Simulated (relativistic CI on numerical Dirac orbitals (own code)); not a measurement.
**Line list: Electric-dipole lines, Lv⁹¹⁺**

Computed by Dirac-Coulomb-Breit CI, KLI orbitals optimised for each configuration, model QED (radiative potential, 1s self-energy scaled to tabulated hydrogen-like ionisation energies up to Z = 110 and extrapolated), unscaled Slater integrals (own radial code, finite nucleus).

CI space (outside the closed core [Ne]): 3s2 3p6 3d7, 3s2 3p5 3d8, 3s2 3p4 3d9, 3s 3p6 3d8, 3p6 3d9, 3s2 3p6 3d6 4s, 3s 3p5 3d9, 3s2 3p6 3d6 4p, 3s2 3p6 3d6 4d, 3s2 3p4 3d8 4s, 3s2 3p5 3d7 4s, 3s2 3p6 3d6 4f, 3s2 3p6 3d5 4s2, 3s2 3p4 3d8 4p, 3s2 3p6 3d5 4s 4p, 3s2 3p5 3d7 4p, 3s2 3p4 3d8 4d, 3s2 3p6 3d5 4s 4d, 3s2 3p6 3d6 5s, 3s2 3p6 3d5 4p2, 3s2 3p5 3d6 4s2, 3s2 3p5 3d7 4d, 3s 3p5 3d8 4s, 3s2 3p6 3d6 5p, 3s2 3p5 3d7 4f, 3s2 3p6 3d6 5d, 3s 3p6 3d7 4s, 3s2 3p6 3d6 5f, 3s 3p5 3d8 4d, 3s 3p6 3d7 4p, 3s2 3p5 3d7 5s, 3p6 3d8 4s, 3p6 3d8 4p, 3p6 3d7 4s2. Levels of other configurations are missing.

```tsv
λ vac (nm)	Lower	Upper	A (s⁻¹)	E lower (eV)	E upper (eV)
0.21904	3s2 3p6 3d7 2H_11/2 [7]	3s2 3p5 3d7 4s 2G°_9/2 [328]	1.99e+14	589.13	6249.47
0.21959	3s2 3p6 3d7 4F_9/2 [1]	3s2 3p5 3d7 4s 2F°_7/2 [174]	1.75e+14	0.00	5646.26
0.21991	3s2 3p6 3d7 4F_9/2 [1]	3s2 3p5 3d7 4s 4F°_9/2 [172]	1.43e+14	0.00	5638.06
0.22093	3s2 3p6 3d7 4F_9/2 [5]	3s2 3p5 3d7 4s 2G°_9/2 [300]	1.42e+14	576.35	6188.26
0.22112	3s2 3p6 3d7 2H_11/2 [7]	3s2 3p5 3d7 4s 2H°_11/2 [306]	1.76e+14	589.13	6196.18
0.22197	3s2 3p6 3d7 4F_9/2 [1]	3s2 3p5 3d7 4s 2G°_9/2 [158]	1.71e+14	0.00	5585.59
0.22204	3s2 3p6 3d7 4P_5/2 [8]	3s2 3p5 3d7 4s 4D°_7/2 [291]	2.14e+14	592.76	6176.64
0.22211	3s2 3p6 3d7 2H_11/2 [7]	3s2 3p5 3d7 4s 2I°_13/2 [289]	2.25e+14	589.13	6171.17
0.22230	3s2 3p6 3d7 2D_5/2 [3]	3s2 3p5 3d7 4s 2F°_7/2 [167]	2.15e+14	41.65	5619.08
0.22238	3s2 3p6 3d7 4F_7/2 [4]	3s2 3p5 3d7 4s 4G°_9/2 [269]	1.31e+14	568.55	6143.76
0.22239	3s2 3p6 3d7 4F_9/2 [1]	3s2 3p5 3d7 4s 4G°_11/2 [155]	1.46e+14	0.00	5575.12
0.22248	3s2 3p6 3d7 4F_9/2 [5]	3s2 3p5 3d7 4s 4G°_11/2 [272]	1.97e+14	576.35	6149.23
0.22267	3s2 3p6 3d7 4F_9/2 [1]	3s2 3p5 3d7 4s 4G°_11/2 [152]	1.55e+14	0.00	5568.01
0.23979	3s2 3p6 3d7 4F_9/2 [1]	3s2 3p6 3d6 4p 2H°_11/2 [109]	1.08e+14	0.00	5170.43
0.23984	3s2 3p6 3d7 4F_9/2 [1]	3s2 3p6 3d6 4p 4F°_9/2 [108]	9.86e+13	0.00	5169.36
0.24014	3s2 3p6 3d7 2H_11/2 [7]	3s2 3p6 3d6 4p 2H°_11/2 [199]	1.23e+14	589.13	5752.23
0.29900	3s2 3p6 3d7 2H_9/2 [15]	3s2 3p5 3d8 2F°_7/2 [132]	2.31e+14	1159.64	5306.31
0.30063	3s2 3p6 3d7 4F_9/2 [5]	3s2 3p5 3d8 2G°_9/2 [71]	1.06e+14	576.35	4700.48
0.30109	3s2 3p6 3d7 4F_7/2 [4]	3s2 3p5 3d8 4D°_7/2 [70]	9.81e+13	568.55	4686.41
0.30132	3s2 3p5 3d8 2H°_11/2 [31]	3s2 3p4 3d9 2G_9/2 [252]	3.29e+14	1814.37	5929.11
0.30157	3s2 3p6 3d7 2H_11/2 [7]	3s2 3p5 3d8 2G°_9/2 [71]	2.35e+14	589.13	4700.48
0.30166	3s2 3p6 3d7 4F_9/2 [5]	3s2 3p5 3d8 4D°_7/2 [70]	9.66e+13	576.35	4686.41
0.30180	3s2 3p6 3d7 2F_7/2 [10]	3s2 3p5 3d8 2F°_5/2 [73]	1.90e+14	607.43	4715.57
0.30287	3s2 3p6 3d7 4P_5/2 [8]	3s2 3p5 3d8 4D°_7/2 [70]	1.20e+14	592.76	4686.41
0.30332	3s2 3p6 3d7 2H_9/2 [15]	3s2 3p5 3d8 2H°_9/2 [130]	1.42e+14	1159.64	5247.24
0.31548	3s2 3p5 3d8 4G°_11/2 [18]	3s 3p6 3d8 4F_9/2 [98]	2.53e+14	1202.41	5132.43
0.96557	3s2 3p6 3d7 4F_9/2 [1]	3s2 3p5 3d8 2F°_7/2 [24]	1.67e+13	0.00	1284.06
0.97548	3s2 3p6 3d7 4F_9/2 [5]	3s2 3p5 3d8 2G°_7/2 [38]	1.33e+13	576.35	1847.36
0.98119	3s2 3p6 3d7 2H_11/2 [7]	3s2 3p5 3d8 2G°_9/2 [39]	1.37e+13	589.13	1852.74
1.0038	3s2 3p6 3d7 4F_9/2 [1]	3s2 3p5 3d8 4F°_9/2 [22]	8.56e+12	0.00	1235.20
```

Terms are leading LS components. Brackets give the number of a level in order of energy, since labels repeat. The list gives strong lines, with weight on those to low levels, without lines whose two gauges differ by over a factor of 2.5, among the lowest 400 of 9845 levels, so that lines to higher ones, which can be the strongest, are missing. Levels whose partners in the same complex of configurations lie outside the list can be far off, and so can their lines. Rates are taken at the computed energies, electric ones in the length gauge.

At this charge energies of transitions that change n are usually good to better than 1 %, and those within a shell (Δn = 0) to a few per cent.

LS names give the leading component of a level, which can be under half, so a name can repeat, a term be missing and a line seem to break the LS rules.

Time and hardware: the run behind this took 12 s of wall time on one thread (processor not recorded).
